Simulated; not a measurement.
Ce2+, configuration [Xe] 4f2 (the NIST ground configuration).

Calculated with a radial shooting solver on a logarithmic mesh with Libxc functionals: Dirac Kohn-Sham, PBEsol, spin-unpolarised, spherical densities, point nucleus; open shells are shared between the two j in proportion to 2j + 1.

Energy parts (eV):
total: -241126.70
kinetic: 258692.04
electron-nucleus: -587076.48
Hartree: 92882.41
exchange-correlation: -5624.67

Orbitals (lengths in bohr, moments of r in powers of bohr; <r^-3> diverges for s and p1/2; r(max) is where P^2 peaks; r(90%) holds 90 % of the orbital's charge):
| orbital | occ. | eigenvalue (eV) | r(90%) | r(max) | <r^2> | <r^-3> |
|---|---|---|---|---|---|---|
| 1s1/2 | 2 | -40224.34 | 0.0443 | 0.01574 | 0.0008212 | - |
| 2s1/2 | 2 | -6443.049 | 0.163 | 0.08924 | 0.01301 | - |
| 2p1/2 | 2 | -6084.152 | 0.145 | 0.06799 | 0.009537 | - |
| 2p3/2 | 4 | -5637.806 | 0.153 | 0.07324 | 0.01080 | 7084 |
| 3s1/2 | 2 | -1390.862 | 0.409 | 0.2549 | 0.08870 | - |
| 3p1/2 | 2 | -1238.863 | 0.403 | 0.2416 | 0.08357 | - |
| 3p3/2 | 4 | -1151.141 | 0.420 | 0.2530 | 0.09111 | 1430 |
| 3d3/2 | 4 | -885.2685 | 0.394 | 0.2032 | 0.07458 | 234.5 |
| 3d5/2 | 6 | -866.4161 | 0.399 | 0.2065 | 0.07672 | 213.3 |
| 4s1/2 | 2 | -285.7355 | 0.918 | 0.5939 | 0.4606 | - |
| 4p1/2 | 2 | -229.3854 | 0.958 | 0.6033 | 0.4928 | - |
| 4p3/2 | 4 | -210.6278 | 0.998 | 0.6280 | 0.5350 | 306.4 |
| 4d3/2 | 4 | -118.2351 | 1.12 | 0.6497 | 0.6430 | 41.43 |
| 4d5/2 | 6 | -114.9741 | 1.14 | 0.6578 | 0.6603 | 37.30 |
| 5s1/2 | 2 | -50.0065 | 2.22 | 1.388 | 2.674 | - |
| 5p1/2 | 2 | -35.0358 | 2.53 | 1.525 | 3.408 | - |
| 5p3/2 | 4 | -32.4339 | 2.65 | 1.595 | 3.736 | 42.16 |
| 4f5/2 | 0.857143 | -13.1314 | 2.16 | 0.7247 | 1.992 | 3.805 |
| 4f7/2 | 1.14286 | -12.8413 | 2.19 | 0.7302 | 2.053 | 3.684 |

The highest occupied level is 4f7/2 at -12.841 eV. For comparison, the ionisation energy in NIST's Atomic Spectra Database is 20.197 eV (semi-empirical). In exact Kohn-Sham theory the highest level is minus the ionisation energy, but local and semilocal functionals leave it too shallow, through self-interaction and a potential that decays too fast; potentials with the right tail come closer. The density falls to 0.001 e/bohr^3 at r = 3.67 bohr.

Beside tabulated values, note that spin-unpolarised runs miss the spin-polarisation part of the exchange energy of open shells.

The run behind this took 0.21 s of wall time on one thread (processor not recorded).
